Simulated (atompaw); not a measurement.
# Logarithmic derivatives: Hf, PAW (atompaw)

atompaw 4.2.0.5 input, output lines left out:

```
Hf 72
GGA-PBE scalarrelativistic loggrid 2001 logderivrange -7 5 301
6 6 5 4 0 0
6 1 0
5 2 2
0 0 0
c
c
c
c
v
v
c
c
c
v
v
c
c
v
c
2
2.30 1.95 1.95 1.95
n
n
y
0.09
n
custom polynom2 7 10 vanderbiltortho besselshape
3 0 ultrasoft
1.85
2.30
1.95
2.30
2.30
2.30
```

The phase is arctan(r·u′/u) with u = r·R(r), unwrapped; energies in Ry, scanned from -7 to 5 Ry. A pole is an energy at which the radial function vanishes at the test radius. The pseudo phase is shifted by a multiple of π to meet the all-electron one at the reference energy, and phase errors are pseudo minus all-electron; the curves can meet again beyond the range given. Levels narrower than the energy grid can be missing from the lists of poles.

Q: For each channel, where are the poles, and over which energies does the pseudopotential scatter like the atom?

A:

```
channel  radius (bohr)  reference energy (Ry)  poles, all-electron  poles, pseudo  unbroken range about the reference energy with phases within 0.05 rad  phase error 1 Ry above the reference energy (rad)
      s           2.30                  -0.38          -4.80, 4.71    -4.80, 4.37                                                        the whole range                                             -0.011
      p           2.30                  -0.10                -2.25          -2.25                                                        the whole range                                             -0.000
      d           2.30                  -0.20                 1.20           1.20                                                              below 4.4                                             +0.000
```

Phases in the d channel:

| E (Ry) | all-electron | pseudo |
| --- | --- | --- |
| -7.00 | 1.402 | 1.402 |
| -6.76 | 1.399 | 1.399 |
| -6.52 | 1.395 | 1.396 |
| -6.28 | 1.392 | 1.392 |
| -6.04 | 1.388 | 1.388 |
| -5.80 | 1.384 | 1.384 |
| -5.56 | 1.379 | 1.379 |
| -5.32 | 1.375 | 1.375 |
| -5.08 | 1.369 | 1.369 |
| -4.84 | 1.364 | 1.364 |
| -4.60 | 1.358 | 1.358 |
| -4.36 | 1.351 | 1.351 |
| -4.12 | 1.343 | 1.344 |
| -3.88 | 1.335 | 1.335 |
| -3.64 | 1.326 | 1.326 |
| -3.40 | 1.316 | 1.316 |
| -3.16 | 1.304 | 1.304 |
| -2.92 | 1.290 | 1.290 |
| -2.68 | 1.274 | 1.274 |
| -2.44 | 1.254 | 1.254 |
| -2.20 | 1.230 | 1.231 |
| -1.96 | 1.201 | 1.201 |
| -1.72 | 1.162 | 1.162 |
| -1.48 | 1.109 | 1.109 |
| -1.24 | 1.032 | 1.032 |
| -1.00 | 0.912 | 0.912 |
| -0.76 | 0.702 | 0.702 |
| -0.52 | 0.302 | 0.302 |
| -0.28 | -0.341 | -0.341 |
| -0.04 | -0.887 | -0.887 |
| 0.20 | -1.183 | -1.183 |
| 0.44 | -1.345 | -1.345 |
| 0.68 | -1.444 | -1.444 |
| 0.92 | -1.512 | -1.512 |
| 1.16 | -1.563 | -1.563 |
| 1.40 | -1.603 | -1.603 |
| 1.64 | -1.638 | -1.637 |
| 1.88 | -1.669 | -1.668 |
| 2.12 | -1.698 | -1.697 |
| 2.36 | -1.726 | -1.725 |
| 2.60 | -1.756 | -1.754 |
| 2.84 | -1.787 | -1.784 |
| 3.08 | -1.822 | -1.818 |
| 3.32 | -1.863 | -1.857 |
| 3.56 | -1.911 | -1.902 |
| 3.80 | -1.973 | -1.959 |
| 4.04 | -2.054 | -2.031 |
| 4.28 | -2.168 | -2.128 |
| 4.52 | -2.334 | -2.265 |
| 4.76 | -2.587 | -2.466 |
| 5.00 | -2.956 | -2.760 |

Cost: the atompaw run behind this took 15 s of wall time on one thread of Intel Xeon 6975P-C. Launch command: `atompaw < Hf.input > Hf.log`. The host was shared with other jobs, which can slow a run.
